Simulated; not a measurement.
The aim was a calculation of In, charge +1, singlet (all electrons, no relativity) with CAM-B3LYP/3-21G.

Here is a job for the program.
Input:
```yaml
crystal:
  periodic: [false, false, false]
  atoms:
    - {symbol: In, position_ang: [0.00000000, 0.00000000, 0.00000000]}
basis:
  gaussian:
    orbitals: 3-21G.json
hamiltonian:
  xc: cam_b3lyp
total_charge: 2
```
The basis file holds 3-21G in the JSON format of the Basis Set Exchange.

The log (banner, timings and long lists left out):

```
Functional definition: CAM-B3LYP
270 factors; integrals over basis functions are off by at most 1.7e-4 eV
63 factors; integrals over basis functions are off by at most 1.6e-6 eV
mean field evaluation 1: about -155564.8496 eV, gradient 4.6e0 eV
mean field evaluation 2: about -155564.8496 eV, gradient 4.6e0 eV
mean field evaluation 4: about -155564.8650 eV, gradient 1.4e-2 eV
mean field evaluation 8: about -155564.8650 eV, gradient 6.0e-5 eV
mean field -155564.86499745 eV, -5716.9033430034 hartree, gradient 6.0e-5 eV, S^2 0.750000; 0 other end points of the search recorded, 0 dependent functions left out
reference -155564.86508134 eV, -5716.9033460866 hartree; 24, 23 occupied and 9, 10 virtual orbitals, 270 factors
Total energy: -155564.86508134 eV, -5716.9033460866 hartree
```

Q: What went wrong, and how is it mended?

A: The charge was typed as 2. The run ends without an error, but with the wrong result: -5716.90335 Eh against -5717.56341 Eh for the correct input (414.2 kcal/mol). Signs: <S^2> 0.75 in place of 0.00. Mend: total_charge 1.
```diff
   xc: cam_b3lyp
-total_charge: 2
+total_charge: 1
```
